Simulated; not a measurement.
**One elementary step**

Start structure (AlH3Cl2O, closed shell), relaxed at PBE0-D4/def2-TZVP:

```
atom    x (Å)    y (Å)    z (Å)
 Al1  -0.3837  -0.1409  -0.5001
  O2   0.7545   1.0429  -0.8660
 Cl3   0.0768  -2.1712  -0.6469
 Cl4  -2.3611   0.4365  -0.2323
  H5   0.3360   0.3051   1.6124
  H6  -0.0682  -0.3110   1.7781
  H7   1.6458   0.8386  -1.1449
```

The step: AlHCl₂O ([OH][Al]([Cl])[Cl]) + H₂ → AlHCl₂ ([Cl][AlH][Cl]) + H₂O (still joined by a long Al–O bond); bonds formed: Al1–H6, O2–H5; bonds broken: H5–H6; bonds weakened to dative contacts: Al1–O2. Program: an electronic-structure code. Basis: def2-TZVPP and def2-QZVPP. Cores are frozen in the correlated methods. Extrapolation: Hartree–Fock as exp(−7.88 √X), correlation as X^−2.97. Energies below are by CCSD(T) at an estimated basis limit (MP2 extrapolated from triple and quadruple zeta, plus CCSD(T) − MP2 in triple zeta).

Task: What are the electronic barrier and the energy of the step, from the start structure to the end structure? (Judge from chemistry; the value comes from the calculation.)

Result: Computed: Barrier 105.3 kJ/mol; step energy 17.4 kJ/mol (uphill); reverse barrier, their difference, 87.9 kJ/mol. Barrier and step energy count from the start structure, the reverse barrier from the end structure.

The saddle point: One imaginary mode of 1246i cm⁻¹.
```csv
pair,start (Å),saddle (Å),end (Å)
Al1–H6,2.31,1.74,1.58
O2–H5,2.62,1.24,0.96
Al1–O2,1.68,1.82,1.97
H5–H6,0.76,1.07,2.77
```

Zero-point energy (harmonic, PBE0-D4): ZPE is 79.9 kJ/mol at the start and 83.4 kJ/mol at the saddle, so the barrier goes from 105.3 to 108.8 kJ/mol.

T1 diagnostic: at most 0.011.

Labels in which every atom is bracketed show which atoms are joined, not bond orders.

For scale, one of the runs: CCSD(T)/def2-TZVPP, 199 basis functions, launched by `dft run in.yaml --threads 3 --pin off --events-out ev --progress --plain --max-ram 6092MiB`. The run took 28 s on 3 CPU threads of an Intel Xeon (shared host), with 2.4 GiB of host memory at its peak.
